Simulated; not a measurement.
Lv, 116 electrons, occupied as [Rn] 5f14 6d10 7s2 7p4 (a chosen configuration; the ground configuration is not known). Calculated with a radial shooting solver on a logarithmic mesh with Libxc functionals: Dirac Kohn-Sham, PBE, spin-unpolarised, spherical densities, finite nucleus; open shells are shared between the two j in proportion to 2j + 1; Fermi nuclear charge, rms radius 6.12 fm (estimated from 0.836 A^(1/3) + 0.57 fm).

Normalised radial functions P(r) = r R(r) (large component), r in bohr:

r	5f7/2	6d3/2	7p1/2
0.0005966	0.0000	0.0001	0.0152
0.0008282	0.0000	0.0001	0.0191
0.001141	0.0000	0.0002	0.0238
0.001571	0.0000	0.0003	0.0297
0.00218	0.0000	0.0007	0.0373
0.003003	0.0000	0.0013	0.0467
0.004135	0.0000	0.0027	0.0583
0.00574	0.0001	0.0054	0.0723
0.007905	0.0003	0.0109	0.0869
0.01089	0.0009	0.0217	0.0987
0.01499	0.0027	0.0422	0.1009
0.02081	0.0084	0.0797	0.0814
0.02866	0.0238	0.1377	0.0303
0.03947	0.0630	0.2116	-0.0502
0.05479	0.1547	0.2696	-0.1254
0.07546	0.3258	0.2363	-0.1183
0.1039	0.5757	0.0448	0.0134
0.1442	0.7958	-0.2514	0.1709
0.1986	0.7151	-0.3545	0.1185
0.2736	0.1275	-0.0274	-0.1496
0.3798	-0.7935	0.4604	-0.2322
0.523	-1.3671	0.4025	0.1083
0.7202	-1.2323	-0.2859	0.3825
0.9998	-0.6808	-0.9183	0.0909
1.377	-0.2399	-0.9436	-0.4726
1.896	-0.0506	-0.5765	-0.7569
2.632	-0.0054	-0.2207	-0.6292
3.625	-0.0003	-0.0540	-0.3409
4.992	0.0000	-0.0074	-0.1206
6.929	0.0000	-0.0004	-0.0246
9.543	0.0000	0.0000	-0.0026

5f7/2: eigenvalue -119.69 eV, 1 radial node at r = 0.287 bohr, <r> = 0.649 bohr, 90 % of the charge inside 0.969 bohr. 6d3/2: eigenvalue -29.093 eV, 3 radial nodes at r = 0.109, 0.278, 0.641 bohr, <r> = 1.36 bohr, 90 % of the charge inside 1.99 bohr. 7p1/2: eigenvalue -10.475 eV, 5 radial nodes at r = 0.0327, 0.101, 0.231, 0.482, 1.05 bohr, <r> = 2.34 bohr, 90 % of the charge inside 3.45 bohr.

Run time: the run behind this took 0.28 s on one thread (processor not recorded).
